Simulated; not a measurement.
Correlation energies from several functionals, in hartree. Species: Ge3+ [Ar] 3d10 4s1; N4+ [He] 2s1; No2+ [Rn] 5f14; Cn [Rn] 5f14 6d10 7s2. Method: non-relativistic Kohn-Sham, exchange-only LDA, spin-polarised, spherical densities, point nucleus; computed with a radial shooting solver on a logarithmic mesh with Libxc functionals. Every spin shell is full or empty, so the densities are truly spherical. Functionals are evaluated on that one density, not self-consistently.

functional     Ge3+        N4+     No2+       Cn
PW92        -2.7098   -0.21424  -10.910  -12.201
VWN5        -2.7228   -0.21527  -10.952  -12.248
Wigner      -1.5358   -0.11379  -5.4569  -6.0860
Chachiyo    -2.6705   -0.21061  -10.801  -12.082
PBEsol      -1.6298  -0.073688  -7.3195  -8.2389
LYP         -1.4357  -0.074375  -5.6076  -6.2563
PW91        -1.5503  -0.069414  -7.0359  -7.9206
OP (B88)    -1.3917  -0.078100  -5.5375  -6.1727
revTPSS     -1.4452  -0.057607  -6.6208  -7.4633
SCAN        -1.4305  -0.055917  -6.6436  -7.4754
r2SCAN      -1.4395  -0.056017  -6.6476  -7.4752
B95         -1.7237  -0.077012  -8.2371  -9.2830
Tao-Mo      -1.3606  -0.039677  -6.4634  -7.2878

Time and hardware: 4 timed runs behind this took 0.06 to 0.35 s of wall time each, on one thread (processor not recorded).
